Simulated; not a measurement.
Reactions of CH$_{4}$BrNOSi (`N[SiH](Br)C=O`).

Computed with an electronic-structure code on PBE0-D4/def2-TZVP structures; ΔE is electronic, products minus reactants. CCSD(T)/CBS adds triple-zeta CCSD(T) − MP2 to the extrapolated MP2 energy (def2 sets, frozen cores). This one scheme is used for every species. For As, Br outer-core shells are correlated without core-valence functions, which leaves a few kJ/mol of doubt a bond. Scalar relativity is left out up to krypton. One conformer a species, not always the lowest.

```json
{"reaction": "`N[SiH](Br)C=O` + H₂ → `O=C[SiH2]Br` + NH₃", "MP2/CBS(def2) (kJ/mol)": "56", "CCSD(T)/CBS(def2) (kJ/mol)": "49"}
{"reaction": "`N[SiH](Br)C=O` + `CCl` → `N[SiH](C=O)CCl` + HBr", "MP2/CBS(def2) (kJ/mol)": "116", "CCSD(T)/CBS(def2) (kJ/mol)": "110"}
{"reaction": "`N[SiH](Br)C=O` + CH₃OH → `N[SiH](Br)CO` + `C=O`", "MP2/CBS(def2) (kJ/mol)": "-10", "CCSD(T)/CBS(def2) (kJ/mol)": "-8"}
{"reaction": "`N[SiH](Br)C=O` + H₂O → `N[SiH](O)Br` + `C=O`", "MP2/CBS(def2) (kJ/mol)": "-121", "CCSD(T)/CBS(def2) (kJ/mol)": "-118"}
{"reaction": "`N[SiH](Br)C=O` + `FCN[SiH3]` → `N[SiH]([SiH3])Br` + `O=CNCF`", "MP2/CBS(def2) (kJ/mol)": "-3", "CCSD(T)/CBS(def2) (kJ/mol)": "-6"}
{"reaction": "`N[SiH](Br)C=O` + `CC(=N)Cl` → `N[SiH](Cl)Br` + `CC(=N)C=O`", "MP2/CBS(def2) (kJ/mol)": "-142", "CCSD(T)/CBS(def2) (kJ/mol)": "-138"}
{"reaction": "`N[SiH](Br)C=O` + H–F → `N[SiH](F)Br` + `C=O`", "MP2/CBS(def2) (kJ/mol)": "-158", "CCSD(T)/CBS(def2) (kJ/mol)": "-157"}
{"reaction": "`N[SiH](Br)C=O` + `[CH3][AlH][CH2]F` → `N[SiH](Br)CF` + `[CH3][AlH][CH]=O`", "MP2/CBS(def2) (kJ/mol)": "-2", "CCSD(T)/CBS(def2) (kJ/mol)": "-3"}
{"reaction": "`N[SiH](Br)C=O` + `C1=CC1` → `O=C[SiH2]Br` + `NC1=CC1`", "MP2/CBS(def2) (kJ/mol)": "108", "CCSD(T)/CBS(def2) (kJ/mol)": "107"}
{"reaction": "`N[SiH](Br)C=O` + `[AsH3]` → `N[SiH]([AsH2])C=O` + HBr", "MP2/CBS(def2) (kJ/mol)": "81", "CCSD(T)/CBS(def2) (kJ/mol)": "78"}
```

Largest T1 diagnostic: 0.015, for `C=O`.

Wall times of runs on species here (2 to 12 atoms): PBE0-D4/def2-TZVP relaxation (27 runs), 0.15 to 88 s each on 2 to 4 threads, plus one NVIDIA H100 GPU for 2 of the runs; PBE0-D4/def2-TZVP vibrational analysis (23 runs), 0.15 s to 3.8 min each on 2 to 4 threads. They ran on various AMD EPYC, Arm Neoverse and Intel Xeon processors (where recorded). Some hosts and some GPUs were shared, and the program was a development build.
